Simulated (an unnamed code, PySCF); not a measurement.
C$_{4}$H$_{13}$InN$_{2}$ (SMILES C[CH2][In]([NH2])[N](C)C), singlet, geometry from GFN2-xTB (such geometries of metal compounds can be far from the true shape) (all electrons, no relativity), with bond 19-14 at 1.8 times its length. Base run: CASSCF(2,3)/STO-3G run with PySCF.

Here is a job for PySCF.
```python
from pyscf import gto, scf, mcscf
import numpy

mol = gto.Mole()
mol.atom = '''
    In   -0.13579977    0.14234575   -0.18926099
    C     0.83573534   -1.00537300   -1.91119522
    C     0.39311474   -0.43159137   -3.24288459
    H     0.55209273   -2.05421989   -1.81608093
    H     1.91518375   -0.92267307   -1.77903540
    H     0.69054648    0.61423489   -3.33420436
    H    -0.69109611   -0.48735136   -3.34831695
    H     0.84374905   -0.98397791   -4.07073699
    N    -1.43815929    1.74228377   -0.48086799
    H    -1.32303537    2.16684746   -1.39586193
    H    -1.28516416    2.48237424    0.19792176
    N     0.45846026   -0.11455330    1.83955718
    C     1.12799829   -1.35250267    2.16336043
    C    -0.50481967    0.25103487    2.85218434
    H     1.75196622   -1.20963847    3.05490039
    H     0.43218186   -2.18049750    2.37439887
    H     1.77661069   -1.64002126    1.33243452
    H    -1.21523280   -0.55890478    3.08346886
    H     0.43634574    0.71823488    4.52541457
    H    -1.06594258    1.12477526    2.51353036
'''
mol.basis = 'sto-3g'
mol.verbose = 4
mol.build()

mf = scf.RHF(mol)
mf.kernel()
mc = mcscf.CASSCF(mf, 3, 2)
mc.fix_spin_(ss=0.0)
mc.kernel()
occ = numpy.linalg.eigvalsh(mc.fcisolver.make_rdm1(mc.ci, mc.ncas, mc.nelecas))[::-1]
ss = mc.fcisolver.spin_square(mc.ci, mc.ncas, mc.nelecas)[0]
print('natural occupations', occ.round(4), ' <S^2>', round(ss, 4))
```

Programs used: unnamed code, PySCF; a row that names a program was run with it.

Each row names what was changed in the base input (with any setting that the change needs).

```
change                                                ΔE vs base (kcal/mol)                      natural occupations  <S^2> of the state
----------------------------------------------------  ---------------------  ---------------------------------------  ------------------
base                                                                  0.000                           1.72 0.28 0.00                0.00
orbitals = fixed (CASCI)                                              37.17                           1.91 0.09 0.00                0.00
orbitals = fixed (CASCI); correction = SC-NEVPT2                     -202.7                           1.91 0.09 0.00                0.00
conv_tol = 1e-5                                                       0.000                           1.72 0.28 0.00                0.00
active space = 4 electrons, 6 orbitals                                -8.47            1.97 1.72 0.28 0.02 0.00 0.00                0.00
active space = 4 electrons, 3 orbitals                               -0.289                           2.00 1.72 0.28                0.00
code = unnamed                                                        -0.006                                        -                   -
solver = newton                                                       0.000                           1.72 0.28 0.00                0.00
state_average = 2 states                                              21.71                                        -                   -
code = unnamed; correction = SC-NEVPT2, all electrons                 -207.1                                        -                   -
active space = 8 electrons, 8 orbitals                               -34.43  1.98 1.97 1.96 1.72 0.28 0.04 0.02 0.02                0.00
```

Active orbitals are taken around the Fermi level unless the row says otherwise; CASSCF can end in different local minima, and two programs can end on different orbitals. State-averaged rows give the lowest state.

The unnamed code warned in this series: the state or the total is in doubt.
